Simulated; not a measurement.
The gold ion Au3+, configuration [Xe] 4f14 5d7.75 6p0.25 (fractional occupations, a model configuration). Calculated with a radial shooting solver on a logarithmic mesh with Libxc functionals: scalar-relativistic Kohn-Sham, LDA (Slater exchange, Perdew-Wang correlation), spin-unpolarised, spherical densities, point nucleus.

Unscreened Slater integrals over Kohn-Sham orbitals (eV).

F0(6p,6p): 8.9194
F2(6p,6p): 4.9156
F0(6p,5d): 10.755
F2(6p,5d): 3.7698
G1(6p,5d): 1.6606
G3(6p,5d): 1.3996
F0(6p,5p): 11.168
F2(6p,5p): 2.8440
G0(6p,5p): 0.52854
G2(6p,5p): 0.71893
F0(6p,4f): 11.792
F2(6p,4f): 1.3491
G2(6p,4f): 0.32552
G4(6p,4f): 0.30373
F0(5d,5d): 17.224
F2(5d,5d): 9.0009
F4(5d,5d): 5.9876
F0(5d,5p): 19.470
F2(5d,5p): 9.7122
G1(5d,5p): 11.722
G3(5d,5p): 7.2724
F0(5d,4f): 22.215
F2(5d,4f): 5.2647
F4(5d,4f): 2.4611
G1(5d,4f): 1.6909
G3(5d,4f): 1.6144
G5(5d,4f): 1.2980
F0(5p,5p): 23.097
F2(5p,5p): 12.451
F0(5p,4f): 28.460
F2(5p,4f): 8.8605
G2(5p,4f): 3.3382
G4(5p,4f): 2.8391
F0(4f,4f): 49.959
F2(4f,4f): 24.820
F4(4f,4f): 15.806
F6(4f,4f): 11.440

Derived for the open shells (J is the average intra-shell exchange parameter used in DFT+U). 5d: Racah B = F2/49 - 5 F4/441 = 0.1158 eV, C = 35 F4/441 = 0.4752 eV, C/B = 4.10, F4/F2 = 0.665, J = (F2 + F4)/14 = 1.071 eV. 6p: J = F2/5 = 0.9831 eV.

Cost: the calculation behind this took 0.16 s (wall time) on one thread of Arm Neoverse V2. The host was shared, so the time is rough.
